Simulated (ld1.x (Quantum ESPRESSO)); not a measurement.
# Rb: what ld1.x (Quantum ESPRESSO) 7.5 does with a changed input

Command:

```bash
ld1.x < Rb.in > Rb.out
```

Input:

```
&input
   title='Rb', zed=37., rel=2, dft='PBE', iswitch=3,
   config='[Kr] 4d0 4f-2 5s0.5 5p0.5', rel_dist='average',
   nld=7, rlderiv=4.55, eminld=-2.0, emaxld=5.0, deld=0.02
 /
 &inputp
   pseudotype=2, tm=.true., lloc=-1, rcloc=2.85,
   nlcc=.true., new_core_ps=.true.,
   file_pseudopw='Rb.UPF', file_wfcaegen='ae.wfc', file_wfcncgen='nc.wfc', file_beta='beta', file_chi='chi'
 /
4
5S  1  0   0.50   0.00  3.85  3.85  0.0
5P  2  1   0.50   0.00  3.20  3.20  0.0
6D  3  2   0.00   0.00  4.20  4.20  0.0
4F  4  3  -2.00   0.05  3.80  3.80  0.0
 &test
   configts(1)='4d0 5s0.5 5p0.5'
 /
```

Output:

```
Program LD1 v.7.5

 %%%%%%%%%%%%%%%%%%%%%%%%%%%%%%%%%%%%%%%%%%%%%%%%%%%%%%%%%%%%%%%%%%%%%%%%%%%%%%
     Error in routine ld1_setup (4):
     no all electron for this ps
 %%%%%%%%%%%%%%%%%%%%%%%%%%%%%%%%%%%%%%%%%%%%%%%%%%%%%%%%%%%%%%%%%%%%%%%%%%%%%%

     stopping ...
```

**Question.** This input was made by a single change from one that runs to its end. What was changed?

**Answer.** The change: label 4D replaced by a shell that config does not hold. The program refuses the input: "ld1_setup: no all electron for this ps".
